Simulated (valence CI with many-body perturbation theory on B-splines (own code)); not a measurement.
## E1 line list for Cn⁸⁰⁺

Computed by relativistic CI+MBPT: four valence electrons over a frozen Dirac-Fock core [Ar] 3d10, a basis of 11 s, 11 p, 9 d, 7 f, 5 g, 2 h, 1 i functions for each j, with the one-electron correlation potential Σ1 (screened to all orders), the two-electron term Σ2, the three-electron term Σ3, Breit, model QED; selected single and double excitations, second order for the rest (own B-spline code, finite nucleus).

The last digits are not significant, and no measured levels were compared; by estimate large intervals hold to a few tenths of a per cent, small ones and those within an open d or f shell to about a per cent. The start configuration was taken from a lighter ion of the sequence.

Lines 1 to 50 of 264 in falling wavelength, among levels below 21743 × 10³ cm⁻¹, chosen from the strongest by gf and those to the six lowest levels. Wavelengths and rates use the calculated energies. Electric multipoles are in the length gauge, E1 and E2 with the static RPA response of the core. Weak lines are less certain than strong ones. Lines between different terms over intervals too small for the method are left out, as are lines whose strength nearly cancels. The highest levels of a list are the least certain.

Levels are named by their leading jj configuration (3d3/2^4 stands for four electrons in 3d with j = 3/2), which in mixed levels can hold well under half, so a name can repeat and another be missing. Letters in brackets count levels of one name in rising energy.

```
λ vac (Å)                           Upper                           Lower   A (s⁻¹)  S (a.u.) with core polarisation  S without
    72.09  (4s 4p1/2 4p3/2 4d3/2) J=3 [a]          (4s^2 4p3/2 4d3/2) J=2  1.41e+10                         1.82e-02   1.92e-02
    67.01          (4s 4p1/2^2 4d3/2) J=2          (4s^2 4p1/2 4d3/2) J=1  3.33e+10                         2.47e-02   2.60e-02
    66.83      (4s 4p1/2 4p3/2 4d3/2) J=4          (4s^2 4p3/2 4d3/2) J=3  3.75e+10                         4.97e-02   5.22e-02
    65.64       (4p1/2^2 4p3/2 4d3/2) J=3  (4s 4p1/2 4p3/2 4d3/2) J=2 [d]  2.41e+10                         2.35e-02   2.47e-02
    64.19  (4s 4p1/2 4p3/2 4d5/2) J=4 [b]          (4s^2 4p3/2 4d5/2) J=3  1.40e+10                         1.64e-02   1.73e-02
    61.97  (4s 4p1/2 4p3/2 4d3/2) J=2 [b]          (4s^2 4p3/2 4d3/2) J=2  3.80e+10                         2.23e-02   2.34e-02
    61.91      (4s 4p1/2 4p3/2 4d5/2) J=5          (4s^2 4p3/2 4d5/2) J=4  4.97e+10                         6.41e-02   6.73e-02
    60.92          (4s 4p1/2^2 4p3/2) J=2          (4s^2 4p1/2 4p3/2) J=2  4.44e+10                         2.48e-02   2.60e-02
    60.81          (4s 4p1/2 4p3/2^2) J=3              (4s^2 4p3/2^2) J=2  5.06e+10                         3.93e-02   4.13e-02
    60.79  (4s 4p1/2 4p3/2 4d5/2) J=4 [c]          (4s^2 4p3/2 4d5/2) J=3  3.84e+10                         3.83e-02   4.02e-02
    60.71          (4s 4p1/2^2 4f5/2) J=3          (4s^2 4p1/2 4f5/2) J=2  6.41e+10                         4.96e-02   5.19e-02
    60.52  (4s 4p1/2 4p3/2 4d3/2) J=3 [b]          (4s^2 4p3/2 4d3/2) J=2  2.66e+10                         2.04e-02   2.14e-02
    60.32          (4s 4p1/2^2 4d5/2) J=3          (4s^2 4p1/2 4d5/2) J=3  4.42e+10                         3.35e-02   3.52e-02
    60.15  (4s 4p1/2 4p3/2 4d3/2) J=2 [c]          (4s^2 4p3/2 4d3/2) J=1  2.90e+10                         1.56e-02   1.63e-02
    59.85  (4s 4p1/2 4p3/2 4d3/2) J=1 [c]          (4s^2 4p3/2 4d3/2) J=1  6.07e+10                         1.92e-02   2.02e-02
    59.73  (4s 4p1/2 4p3/2 4d5/2) J=3 [b]          (4s^2 4p3/2 4d5/2) J=2  4.13e+10                         3.04e-02   3.19e-02
    59.70       (4p1/2^2 4p3/2 4d3/2) J=2  (4s 4p1/2 4p3/2 4d3/2) J=3 [b]  3.58e+10                         1.88e-02   1.98e-02
    59.58          (4s 4p1/2^2 4d5/2) J=3          (4s^2 4p1/2 4d5/2) J=2  6.01e+10                         4.39e-02   4.61e-02
    59.36           (4p1/2^2 4p3/2^2) J=2      (4s 4p1/2 4p3/2^2) J=2 [b]  4.25e+10                         2.19e-02   2.30e-02
    59.34  (4s 4p1/2 4p3/2 4d3/2) J=3 [c]          (4s^2 4p3/2 4d3/2) J=3  6.54e+10                         4.72e-02   4.95e-02
    59.33          (4s 4p1/2^2 4f7/2) J=4          (4s^2 4p1/2 4f7/2) J=4  4.98e+10                         4.62e-02   4.85e-02
    59.09          (4s 4p1/2^2 4f7/2) J=4          (4s^2 4p1/2 4f7/2) J=3  8.77e+10                         8.03e-02   8.41e-02
    58.95  (4s 4p1/2 4p3/2 4d5/2) J=1 [c]          (4s^2 4p3/2 4d5/2) J=1  6.00e+10                         1.82e-02   1.91e-02
    58.94          (4s 4p1/2^2 4p3/2) J=2          (4s^2 4p1/2 4p3/2) J=1  4.92e+10                         2.49e-02   2.61e-02
    58.44       (4p1/2^2 4p3/2 4d3/2) J=0  (4s 4p1/2 4p3/2 4d3/2) J=1 [b]  1.44e+11                         1.42e-02   1.49e-02
    58.35       (4p1/2^2 4p3/2 4d3/2) J=2  (4s 4p1/2 4p3/2 4d3/2) J=2 [b]  5.18e+10                         2.54e-02   2.67e-02
    58.32  (4s 4p1/2 4p3/2 4d5/2) J=2 [c]          (4s^2 4p3/2 4d5/2) J=1  6.17e+10                         3.02e-02   3.17e-02
    58.29          (4s 4p1/2^2 4d3/2) J=1          (4s^2 4p1/2 4d3/2) J=2  9.78e+10                         2.87e-02   3.01e-02
    58.21       (4p1/2^2 4p3/2 4d3/2) J=1  (4s 4p1/2 4p3/2 4d3/2) J=1 [c]  7.61e+10                         2.22e-02   2.33e-02
    58.10          (4s 4p1/2^2 4f5/2) J=2          (4s^2 4p1/2 4f5/2) J=3  1.01e+11                         4.89e-02   5.13e-02
    57.92       (4p1/2^2 4p3/2 4d3/2) J=1  (4s 4p1/2 4p3/2 4d3/2) J=2 [c]  6.15e+10                         1.77e-02   1.86e-02
    57.90       (4p1/2^2 4p3/2 4d3/2) J=3  (4s 4p1/2 4p3/2 4d3/2) J=3 [c]  8.04e+10                         5.39e-02   5.66e-02
    57.88  (4s 4p1/2 4p3/2 4d5/2) J=2 [b]          (4s^2 4p3/2 4d5/2) J=2  5.33e+10                         2.55e-02   2.68e-02
    57.33          (4s 4p1/2^2 4f7/2) J=3          (4s^2 4p1/2 4f7/2) J=4  1.01e+11                         6.56e-02   6.87e-02
    57.22          (4s 4p1/2^2 4f5/2) J=3          (4s^2 4p1/2 4f5/2) J=3  6.04e+10                         3.91e-02   4.10e-02
    57.10          (4s 4p1/2^2 4f7/2) J=3          (4s^2 4p1/2 4f7/2) J=3  3.04e+10                         1.96e-02   2.05e-02
    56.36          (4s 4p1/2^2 4d5/2) J=2          (4s^2 4p1/2 4d5/2) J=3  1.07e+11                         4.74e-02   4.97e-02
    56.26          (4s 4p1/2^2 4d3/2) J=2          (4s^2 4p1/2 4d3/2) J=2  7.23e+10                         3.18e-02   3.33e-02
    56.09  (4s 4p1/2 4p3/2 4d5/2) J=3 [d]          (4s^2 4p3/2 4d5/2) J=3  6.26e+10                         3.82e-02   4.00e-02
    55.66  (4s 4p1/2 4p3/2 4d5/2) J=4 [b]          (4s^2 4p3/2 4d5/2) J=4  4.02e+10                         3.08e-02   3.23e-02
    55.37  (4s 4p1/2 4p3/2 4d5/2) J=2 [d]          (4s^2 4p3/2 4d5/2) J=3  8.19e+10                         3.43e-02   3.60e-02
    54.43          (4s 4p1/2^2 4p3/2) J=1          (4s^2 4p1/2 4p3/2) J=2  1.31e+11                         3.12e-02   3.27e-02
    54.39      (4s 4p1/2 4p3/2^2) J=1 [a]              (4s^2 4p3/2^2) J=2  5.63e+10                         1.34e-02   1.41e-02
    54.20      (4s 4p1/2 4p3/2^2) J=2 [b]              (4s^2 4p3/2^2) J=2  7.79e+10                         3.06e-02   3.21e-02
    53.92  (4s 4p1/2 4p3/2 4d5/2) J=3 [c]          (4s^2 4p3/2 4d5/2) J=4  8.21e+10                         4.45e-02   4.66e-02
    53.09  (4s 4p1/2 4p3/2 4d5/2) J=4 [c]          (4s^2 4p3/2 4d5/2) J=4  3.24e+10                         2.15e-02   2.25e-02
    53.04           (4p1/2^2 4p3/2^2) J=2          (4s 4p1/2 4p3/2^2) J=3  1.48e+11                         5.47e-02   5.74e-02
    52.94  (4s 4p1/2 4p3/2 4d3/2) J=2 [d]          (4s^2 4p3/2 4d3/2) J=3  9.02e+10                         3.30e-02   3.46e-02
    52.91  (4s 4p1/2 4p3/2 4d3/2) J=1 [d]          (4s^2 4p3/2 4d3/2) J=2  6.40e+10                         1.40e-02   1.47e-02
    52.84          (4s 4p1/2^2 4p3/2) J=1          (4s^2 4p1/2 4p3/2) J=1  3.98e+10                         8.69e-03   9.10e-03
```

Time and hardware: the calculation behind this took 3.8 min of wall time on one thread of Arm Neoverse V1. The host was shared, so the time is rough.
